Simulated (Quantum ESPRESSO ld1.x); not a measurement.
All-electron atom: Bk3+ in [Xe] 4f14 5d10 5f8 6s1.75 6p6 7s0.25 (fractional occupations, a model configuration). All-electron calculation, non-relativistic Kohn-Sham, exchange-only LDA, spin-polarised, spherical densities, point nucleus; open shells are filled with parallel spins first; relativity is left out, which matters for an element this heavy. Program: ld1.x of Quantum ESPRESSO 7.5.

Normalised radial functions P(r) = r R(r), r in bohr:

r	6s up	7s down
0.00133	0.0428	0.0185
0.001561	0.0491	0.0212
0.001831	0.0560	0.0242
0.002149	0.0636	0.0275
0.002502	0.0714	0.0309
0.002936	0.0800	0.0346
0.003445	0.0889	0.0384
0.004011	0.0973	0.0421
0.004707	0.1056	0.0457
0.005524	0.1128	0.0488
0.006482	0.1179	0.0510
0.007546	0.1201	0.0519
0.008856	0.1182	0.0511
0.01039	0.1106	0.0478
0.0122	0.0960	0.0415
0.0142	0.0745	0.0322
0.01666	0.0430	0.0186
0.01955	0.0027	0.0011
0.02294	-0.0448	-0.0194
0.02671	-0.0931	-0.0403
0.03134	-0.1413	-0.0611
0.03678	-0.1781	-0.0770
0.04282	-0.1931	-0.0835
0.05025	-0.1781	-0.0769
0.05897	-0.1248	-0.0539
0.0692	-0.0345	-0.0148
0.08056	0.0737	0.0320
0.09454	0.1858	0.0805
0.1109	0.2600	0.1124
0.1302	0.2598	0.1120
0.1516	0.1721	0.0738
0.1779	0.0002	-0.0009
0.2087	-0.2008	-0.0878
0.243	-0.3433	-0.1487
0.2852	-0.3649	-0.1563
0.3346	-0.2189	-0.0907
0.3927	0.0572	0.0304
0.4572	0.3402	0.1517
0.5365	0.5264	0.2261
0.6296	0.4954	0.2009
0.7388	0.2326	0.0732
0.8601	-0.1553	-0.1020
1.009	-0.5742	-0.2729
1.184	-0.8745	-0.3605
1.39	-0.9846	-0.3234
1.618	-0.9175	-0.1727
1.899	-0.7264	0.0697
2.228	-0.4934	0.3328
2.594	-0.2958	0.5354
3.044	-0.1468	0.6450
3.573	-0.0606	0.6304
4.192	-0.0203	0.5165
4.881	-0.0058	0.3652
5.728	-0.0012	0.2135
6.721	-0.0002	0.1029
7.888	0.0000	0.0399
9.182	0.0000	0.0129
10.78	0.0000	0.0030

6s up: eigenvalue -64.539 eV, 5 radial nodes at r = 0.0197, 0.0728, 0.178, 0.381, 0.812 bohr, <r> = 1.53 bohr, 90 % of the charge inside 2.17 bohr. 7s down (empty): eigenvalue -19.412 eV, 6 radial nodes at r = 0.0197, 0.0728, 0.178, 0.379, 0.789, 1.82 bohr, <r> = 3.47 bohr, 90 % of the charge inside 4.89 bohr.

Cost: the run behind this needed 1.4 s of wall time on one thread (processor not recorded).
